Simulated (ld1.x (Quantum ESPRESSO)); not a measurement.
**An all-electron radial function and its pseudo partner (neptunium)**

Columns: radius, all-electron u(r) and pseudo u(r) of the 6d shell (level -2.03 eV) of neptunium in the configuration [Xe] 4f14 5d10 5f4 6s2 6p6 6d1.5 7s1.5 7p0; PBE, scalar-relativistic, TM semilocal scheme, ld1.x (Quantum ESPRESSO) 7.5.

```tsv
r (bohr)	all-electron	pseudo
0.152	0.0017	-0.0008
0.305	-0.1452	-0.0065
0.458	0.0833	-0.0213
0.610	0.2417	-0.0480
0.762	0.2366	-0.0880
0.915	0.1271	-0.1410
1.068	-0.0203	-0.2043
1.220	-0.1649	-0.2735
1.372	-0.2900	-0.3441
1.525	-0.3906	-0.4113
1.678	-0.4662	-0.4703
1.830	-0.5193	-0.5174
1.982	-0.5543	-0.5516
2.135	-0.5749	-0.5733
2.288	-0.5842	-0.5836
2.440	-0.5849	-0.5848
2.592	-0.5794	-0.5794
2.745	-0.5692	-0.5692
2.898	-0.5558	-0.5558
3.050	-0.5402	-0.5402
3.202	-0.5231	-0.5231
3.355	-0.5049	-0.5049
3.508	-0.4861	-0.4861
3.660	-0.4672	-0.4672
3.812	-0.4481	-0.4481
3.965	-0.4290	-0.4290
```

(1) How many radial nodes do the two functions have?

(2) At about which radius was the pseudo-wave matched?

(3) Is the pseudo-wave norm-conserving?

Results:

(1) The all-electron 6d function has n − l − 1 = 3; the pseudo-wave has 0, since the states of the same l below it are removed with the core.

(2) 2.80 bohr. The columns agree to 0.0005 from 2.44 bohr on; several derivatives are matched, so the curves merge somewhat inside the radius.

(3) Yes: the TM semilocal scheme keeps the norm inside the radius equal to the all-electron one, which fixes the energy derivative of the logarithmic derivative at the level.

Run time: the calculation behind this needed 3.4 s of wall time on one thread (processor not recorded).
